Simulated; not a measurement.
Values are calculated unless marked as measured or tabulated.
Exchange energies: the exact (Fock) value of the Kohn-Sham orbitals and density-functional approximations, in hartree. Species: Am [Rn] 5f7 7s2; Be2+ [He]; N [He] 2s2 2p3; Ne3+ [He] 2s2 2p3. Code: a radial shooting solver on a logarithmic mesh with Libxc functionals. Model: non-relativistic Kohn-Sham, exchange-only LDA, spin-polarised, spherical densities, point nucleus. Every spin shell is full or empty, so the densities are truly spherical. Functionals are evaluated on that one density, not self-consistently.

| functional | Am | Be2+ | N | Ne3+ |
|---|---|---|---|---|
| exact | -454.566 | -2.24076 | -6.52084 | -10.4362 |
| LDA | -438.63 | -1.9270 | -5.8368 | -9.3788 |
| PBEsol | -447.00 | -2.1074 | -6.2395 | -9.9799 |
| PW91 | -454.81 | -2.2121 | -6.5076 | -10.385 |
| OPTX | -464.12 | -2.2351 | -6.5266 | -10.428 |
| WC | -452.00 | -2.1599 | -6.3777 | -10.193 |
| AM05 | -439.38 | -1.9992 | -5.9610 | -9.5613 |
| EV93 | -452.09 | -2.3381 | -6.7326 | -10.694 |
| revTPSS | -450.56 | -2.2454 | -6.5298 | -10.413 |
| SCAN | -454.65 | -2.2465 | -6.5329 | -10.441 |
| r2SCAN | -453.58 | -2.2465 | -6.5251 | -10.424 |
| MVS | -454.74 | -2.2471 | -6.5144 | -10.402 |

Time and hardware: 4 timed runs behind this took 0.07 to 0.37 s of wall time each, on one thread (processor not recorded).
